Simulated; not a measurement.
At, configuration [Hg] 6p5.

Calculated with a radial shooting solver on a logarithmic mesh with Libxc functionals: non-relativistic Kohn-Sham, LDA (Slater exchange, Perdew-Wang correlation), spin-polarised, spherical densities, point nucleus; open shells are filled with parallel spins first (spin-orbit coupling, left out, can overturn this in heavy ions); relativity is left out, which matters for an element this heavy.

Energy parts (eV):
part                       energy
total                  -578555.55
kinetic                 578377.29
electron-nucleus      -1375716.00
Hartree                 228983.16
exchange-correlation    -10200.01

Orbitals (lengths in bohr, moments of r in powers of bohr; <r^-3> diverges for s and p1/2; r(max) is where P^2 peaks):
orbital  occ.  eigenvalue (eV)      <r^2>   r(max)  <r^-3>
1s up       1        -85100.62  0.0004237  0.01182       -
1s down     1        -85100.60  0.0004237  0.01182       -
2s up       1        -14471.50   0.006549  0.06412       -
2s down     1        -14471.49   0.006549  0.06412       -
2p up       3        -13960.64   0.004818  0.04965   21940
2p down     3        -13960.62   0.004818  0.04965   21940
3s up       1        -3511.224    0.04003   0.1743       -
3s down     1        -3511.213    0.04003   0.1743       -
3p up       3        -3265.219    0.03667   0.1636    4869
3p down     3        -3265.207    0.03667   0.1636    4869
3d up       5        -2804.404    0.02799   0.1279   877.0
3d down     5        -2804.392    0.02799   0.1279   877.0
4s up       1        -811.1488     0.1864   0.3847       -
4s down     1        -811.1289     0.1864   0.3847       -
4p up       3        -701.4534     0.1890   0.3824    1199
4p down     3        -701.4324     0.1890   0.3824    1199
4d up       5        -497.8283     0.1930   0.3718   194.6
4d down     5        -497.8065     0.1930   0.3718   194.6
4f up       7        -219.4105     0.1983   0.3229   46.46
4f down     7        -219.3877     0.1983   0.3229   46.47
5s up       1        -148.4021     0.8665   0.8200       -
5s down     1        -148.3468     0.8662   0.8200       -
5p up       3        -109.5935     0.9809   0.8558   246.1
5p down     3        -109.5313     0.9801   0.8558   246.2
5d up       5         -44.7638      1.406   0.9600   29.49
5d down     5         -44.6555      1.401   0.9598   29.56
6s up       1         -15.4607      5.454    1.926       -
6s down     1         -14.9880      5.462    1.922       -
6p up       3          -7.1650      8.173    2.232   25.29
6p down     2          -6.7040      8.320    2.232   25.06

The highest occupied level is 6p down at -6.704 eV. The electron density at the nucleus is 4.413e+05 e/bohr^3. The density falls to 0.001 e/bohr^3 at r = 4.73 bohr. For comparison, the ionisation energy in NIST's Atomic Spectra Database is 9.318 eV (measured). In exact Kohn-Sham theory the highest level is minus the ionisation energy, but local and semilocal functionals leave it too shallow, through self-interaction and a potential that decays too fast; potentials with the right tail come closer.

The run behind this took 0.21 s on one thread (processor not recorded).
